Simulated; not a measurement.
Geometry (Å), basis cc-pVQZ:
```xyz
10

C     -1.97724     0.19291     0.37995
C     -0.68865     0.60228    -0.26283
C      0.47067    -0.10076    -0.04995
O      0.70082    -1.12427     0.64511
O      1.61517     0.42062    -0.73739
H     -2.41029     0.95989     1.04633
H     -1.80044    -0.69677     0.99028
H     -2.77618    -0.06280    -0.33848
H     -0.66077     1.46980    -0.91087
H      2.29110    -0.20751    -0.45211
```

Output of a run of the program:

```
WARN dft: RAYON_NUM_THREADS=4 ignored (pool sized by the plan → 4); use --threads N
Functional definition: HF
integrals: 0.64 GiB planned
469 factors; integrals over basis functions are off by at most 4.0e0 eV
mean field: 1.48 GiB planned
mean field evaluation 1: about -7244.4349 eV, gradient 3.8e1 eV
mean field evaluation 2: about -7246.9135 eV, gradient 2.0e1 eV
mean field evaluation 4: about -7247.6381 eV, gradient 1.4e0 eV
mean field evaluation 8: about -7247.6432 eV, gradient 1.8e-6 eV
mean field -7247.64316289 eV, -266.3459736071 hartree, gradient 1.8e-6 eV, S^2 0.000000; 0 other end points of the search recorded, 0 dependent functions left out
5 core orbitals not correlated
935 factors; their error is unknown
reference -7247.64316289 eV, -266.3459736071 hartree; 15, 15 occupied and 405, 405 virtual orbitals, 935 factors
second order -28.92738515 eV of doubles, -0.00000000 eV of singles
Total energy: -7276.57054804 eV, -267.4090354037 hartree
```

**Question.** Write an input that produces this run.

**Answer.** Several could match; the one computed here: 
```yaml
crystal:
  periodic: [false, false, false]
  atoms:
    - {symbol: C, position_ang: [-1.97723565, 0.19290964, 0.37995491]}
    - {symbol: C, position_ang: [-0.68865013, 0.60227504, -0.26283132]}
    - {symbol: C, position_ang: [0.47066605, -0.10075517, -0.04994972]}
    - {symbol: O, position_ang: [0.70081760, -1.12426625, 0.64511093]}
    - {symbol: O, position_ang: [1.61516907, 0.42061896, -0.73738613]}
    - {symbol: H, position_ang: [-2.41028913, 0.95988551, 1.04632939]}
    - {symbol: H, position_ang: [-1.80044018, -0.69677299, 0.99027984]}
    - {symbol: H, position_ang: [-2.77617883, -0.06280368, -0.33847585]}
    - {symbol: H, position_ang: [-0.66077050, 1.46979809, -0.91086996]}
    - {symbol: H, position_ang: [2.29110372, -0.20750571, -0.45210502]}
basis:
  gaussian:
    orbitals: cc-pVQZ
    fitting: {mean_field: def2-universal-jkfit, correlation: cc-pVQZ-RIFIT.json}
total_charge: -1
magnetization: {spin_polarized: false}
correlation: {method: mp2, electrons: outside_noble_gas}
``` A basis named .json is the Basis Set Exchange file of that set.

Keys are those of the program.
